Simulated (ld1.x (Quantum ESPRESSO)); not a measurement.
# Logarithmic derivatives: Pr, RRKJ

ld1.x (Quantum ESPRESSO) 7.5 input, shortened:

```
&input
   title='Pr', zed=59., rel=1, dft='PW91', iswitch=3,
   config='[Xe] 4f3 5d0 6s2 6p0'
 /
 &inputp
   pseudotype=2, tm=.false., lloc=0,
   nlcc=.true., new_core_ps=.true.
 /
4
5P  2  1   6.00   0.00  2.70  2.70  0.0
5D  3  2   0.00   0.00  3.30  3.30  0.0
4F  4  3   3.00   0.00  0.95  0.95  0.0
5S  1  0   2.00   0.00  1.40  1.40  0.0
 &test
   configts(1)='4f3 5s2 5p6 5d0 6s2 6p0'
 /
```

Occupied shells without a wave of their own: 6s. They enter only through the test configuration that unscreens the potential, and ld1.x also counts them in the model core charge.

The phase is arctan(r·u′/u) with u = r·R(r), unwrapped; energies in Ry, scanned from -5 to 5 Ry. A pole is an energy at which the radial function vanishes at the test radius. The pseudo phase is shifted by a multiple of π to meet the all-electron one at the reference energy, and phase errors are pseudo minus all-electron; the curves can meet again beyond the range given. Levels narrower than the energy grid can be missing from the lists of poles.

| channel | radius (bohr) | reference energy (Ry) | poles, all-electron | poles, pseudo | unbroken range about the reference energy with phases within 0.05 rad | phase error 1 Ry above the reference energy (rad) |
| --- | --- | --- | --- | --- | --- | --- |
| s | 3.59 | -2.87 | -2.85, 1.30 | -2.85, 1.25 | below 2.8 | -0.000 |
| p | 3.59 | -1.58 | -1.52, 2.20 | -1.52, 2.09 | below 0.2 | -0.002 |
| d | 3.59 | -0.15 | 0.29, 3.86 | 0.29, 3.96 | below 1.6 | +0.004 |
| f | 3.59 | -0.10 | -0.07, 2.34 | -0.07, 2.42 | below 1.0 | +0.032 |

ld1.x takes every shell without a wave as core, so the model core holds the 6s electrons as well and exchange and correlation see them twice. This cancels in the reference configuration, but the file is broken for other ones, and its errors say nothing about a proper core correction.

Phases in the f channel:

```tsv
E (Ry)	all-electron	pseudo
-5.00	1.451	1.451
-4.74	1.448	1.448
-4.48	1.445	1.445
-4.22	1.442	1.442
-3.96	1.438	1.438
-3.70	1.434	1.434
-3.44	1.429	1.429
-3.18	1.424	1.424
-2.92	1.419	1.419
-2.66	1.412	1.412
-2.40	1.405	1.405
-2.14	1.397	1.397
-1.88	1.388	1.388
-1.62	1.376	1.376
-1.36	1.363	1.363
-1.10	1.346	1.346
-0.84	1.323	1.323
-0.58	1.290	1.290
-0.32	1.222	1.223
-0.06	-1.610	-1.610
0.20	-1.909	-1.907
0.46	-2.041	-2.038
0.72	-2.287	-2.275
0.98	-2.940	-2.894
1.24	-3.931	-3.882
1.50	-4.363	-4.338
1.76	-4.539	-4.522
2.02	-4.635	-4.620
2.28	-4.699	-4.684
2.54	-4.751	-4.734
2.80	-4.800	-4.779
3.06	-4.856	-4.825
3.32	-4.931	-4.881
3.58	-5.062	-4.961
3.84	-5.391	-5.107
4.10	-6.476	-5.481
4.36	-7.322	-6.573
4.62	-7.568	-7.320
4.88	-7.673	-7.555
```

The run behind this took 6.5 s of wall time on one thread (processor not recorded).
